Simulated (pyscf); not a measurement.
# HO–Hf(OH)=S (SMILES [OH][Hf]([OH])=[S]), singlet

Gas-phase minimum from PySCF at ωB97X-D3(BJ)/def2-SVP, one conformer. 

SMILES: [OH][Hf]([OH])=[S]
```xyz
6

O      1.6286    -0.7041     0.1701
Hf     0.3005     0.2484    -0.8769
O     -0.1001     2.0486    -0.2722
S     -1.4996    -0.9585    -1.3813
H      1.8705    -1.5061     0.6389
H     -0.7706     2.6963    -0.0431
```
Charge 0, spin multiplicity 1.

Bonds (Å): O1–Hf2 1.941, O1–H5 0.960, Hf2–O3 1.941, Hf2–S4 2.225, O3–H6 0.960. Angles (°): Hf2–O1–H5 147.8, O1–Hf2–O3 115.4, O1–Hf2–S4 114.2, O3–Hf2–S4 114.0, Hf2–O3–H6 147.6.

Properties at ωB97X-D3(BJ)/def2-SVP:

```json
{
  "harmonic_wavenumbers_unscaled": "83, 143, 173, 341, 356, 495, 510, 521, 695, 700, 3982, 3983 cm⁻¹",
  "zero_point_energy": "17.1 kcal/mol",
  "rotational_symmetry_number": "1",
  "Entropy of this conformer at 298 K and 1 atm, rigid rotor and harmonic oscillator, modes under 100 cm⁻¹ raised to 100": "346.9 J/(mol K)",
  "dipole_moment": "4.76 D"
}
```

Single-point totals, which compare only within one level (frozen core for MP2 and CC):

```
level                   total energy (hartree)
----------------------  ----------------------
ωB97X-D3(BJ)/def2-TZVP              -598.16491
PBE/def2-TZVP                       -597.79854
r²SCAN/def2-TZVP                    -598.02810
B3LYP-D3(BJ)/def2-TZVP              -598.14515
PBE0-D3(BJ)/def2-TZVP               -597.79179
M06-2X/def2-TZVP                    -597.93093
ωB97M-D3(BJ)/def2-TZVP              -598.14342
HF/def2-TZVPP                       -596.14626
MP2/def2-TZVPP                      -597.11670
CCSD/def2-TZVPP                     -597.12055
CCSD(T)/def2-TZVPP                  -597.16538
```

Soft torsions are taken as harmonic, which can shift the entropy by several J/(mol K). The CCSD(T) − MP2 part came from the unnamed code, without density fitting, on the same reference. The frozen core leaves the outer d or s,p core shells of the metals and heavy elements correlated in the MP2 and CC values, and def2-TZVPP describes them poorly, so these totals are far from the basis limit. Elements past Kr carry the def2 core potentials, without spin-orbit coupling.
